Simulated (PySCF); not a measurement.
Job file and geometry (Å, from GFN2-xTB) of an NMR shielding run on SMILES C[Si@@H](F)[C@H](Br)[SiH2]CF, C3H9BrF2Si2, GIAO PBE0/pcSseg-1 NMR shielding, non-relativistic, gas phase (PySCF); density fitting, a coarse starting grid and PySCF grid level 2 are the driver's defaults:

```
$ OMP_NUM_THREADS=1 python probes_run.py task.json out

{"job": {"kind": "nmr", "xc": "PBE0", "basis": "pcSseg-1"}, "charge": 0, "multiplicity": 1}
C     -2.521414    -0.066409     0.477634
Si    -1.255967    -0.810790    -0.707601
F     -0.955807     0.283651    -1.863829
C      0.425206    -1.107317     0.146892
Br     0.082390    -2.282491     1.700006
Si     1.421275     0.381970     0.804582
C      2.006926     1.389744    -0.711897
F      2.823182     0.589997    -1.490089
H     -2.160448     0.857954     0.922608
H     -3.444095     0.161194    -0.048102
H     -2.762529    -0.750193     1.285324
H     -1.688856    -2.007280    -1.413686
H      1.063232    -1.707639    -0.501860
H      0.572014     1.225698     1.650914
H      2.589621    -0.124398     1.526880
H      2.605237     2.257479    -0.428744
H      1.193037     1.720858    -1.358942
```

**Question.** What does the program print?

**Answer.** 
```
coarse grid: 68544 points
cycle   1  E = -3471.3325129374  dE = -7.377e-01  |g| = 9.860e-01  |ddm| = 3.739e+00
cycle   2  E = -3471.2614418884  dE =  7.107e-02  |g| = 1.083e+00  |ddm| = 1.290e+00
cycle   3  E = -3471.4236917171  dE = -1.622e-01  |g| = 2.185e-01  |ddm| = 8.950e-01
cycle   4  E = -3471.4299233393  dE = -6.232e-03  |g| = 5.061e-02  |ddm| = 1.525e-01
cycle   5  E = -3471.4303405250  dE = -4.172e-04  |g| = 1.167e-02  |ddm| = 4.241e-02
cycle   6  E = -3471.4303708196  dE = -3.029e-05  |g| = 2.924e-03  |ddm| = 1.189e-02
cycle   7  E = -3471.4303724060  dE = -1.586e-06  |g| = 1.307e-03  |ddm| = 3.547e-03
final grid: 142112 points
cycle   8  E = -3471.4303035018  dE =  4.960e-07  |g| = 2.032e-03  |ddm| = 3.131e-03
cycle   9  E = -3471.4303019085  dE =  1.593e-06  |g| = 3.237e-03  |ddm| = 4.336e-03
cycle  10  E = -3471.4303045082  dE = -2.600e-06  |g| = 1.715e-04  |ddm| = 2.749e-03
cycle  11  E = -3471.4303045158  dE = -7.562e-09  |g| = 1.579e-05  |ddm| = 1.550e-04
cycle  12  E = -3471.4303045158  dE = -2.365e-11  |g| = 6.864e-06  |ddm| = 1.519e-05
converged SCF energy = -3471.4303045158

GIAO shielding tensors (ppm)
atom      isotropic    diamagn.    paramagn.     s11        s22        s33       span
  0 C      190.676     255.086     -64.410    183.417    192.667    195.944     12.526
  1 Si     334.468     878.737    -544.269    286.999    354.597    361.809     74.810
  2 F      361.626     472.339    -110.713    335.025    363.432    386.420     51.395
  3 C      165.793     258.835     -93.042    139.593    152.934    204.852     65.259
  4 Br    2458.445    3123.628    -665.183   2096.537   2235.228   3043.570    947.033
  5 Si     388.073     880.264    -492.191    344.991    387.263    431.967     86.976
  6 C      108.155     249.222    -141.067     63.386     85.457    175.622    112.236
  7 F      474.338     472.809       1.529    419.818    484.841    518.355     98.537
  8 H       31.248      32.814      -1.566     26.338     30.296     37.111     10.773
  9 H       31.311      28.159       3.152     26.736     27.564     39.632     12.896
 10 H       31.106      29.789       1.318     24.909     31.297     37.114     12.205
 11 H       26.353      28.390      -2.038     22.682     24.438     31.937      9.255
 12 H       28.697      32.011      -3.315     22.212     27.171     36.706     14.494
 13 H       27.444      30.231      -2.787     23.882     26.925     31.524      7.642
 14 H       27.137      28.977      -1.840     22.585     26.182     32.645     10.060
 15 H       26.891      28.196      -1.305     22.506     26.951     31.216      8.709
 16 H       26.488      31.140      -4.652     22.978     27.156     29.331      6.353
```

Relativistic effects, spin–orbit coupling among them, are left out; they matter for Br and for the light atoms bonded to it.

Size and cost of the density-fitted run: 219 basis functions, 110 s wall time on 1 thread of an Arm Neoverse N1, shared host; peak memory 0.97 GiB.
